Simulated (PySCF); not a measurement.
Here is a job for PySCF.
```python
from pyscf import gto, scf, dft

mol = gto.Mole()
mol.atom = '''
    C    -2.478723   -0.306987   -0.189352
    C    -1.156976   -0.960818   -0.395603
    I     0.610703    0.210441    0.097311
    H    -2.645574   -0.001020    0.849198
    H    -3.264268   -1.007805   -0.476162
    H    -2.597038    0.610028   -0.776827
    H    -1.047558   -1.881764    0.197300
    H    -0.998647   -1.265998   -1.441283
'''
mol.basis = 'sto-3g'
mol.charge = 1
mol.spin = 1
mol.verbose = 4
mol.build()

mf = dft.UKS(mol)
mf.xc = 'm06l'
mf.kernel()
```

### Question
Estimate the Mulliken (on the basis functions themselves) charges in atom order that M06L/STO-3G (PySCF) returns for this input.

### Answer
C1 -0.24, C2 -0.19, I3 0.70, H4 0.12, H5 0.15, H6 0.12, H7 0.17, H8 0.17

### Question
Give the nuclear repulsion energy at the level M06L/STO-3G.

### Answer
212.4100 Eh

### Question
What number of basis functions does M06L/STO-3G give?

### Answer
42

These values belong to the state on which the SCF converged, which isn't shown to be the lowest.
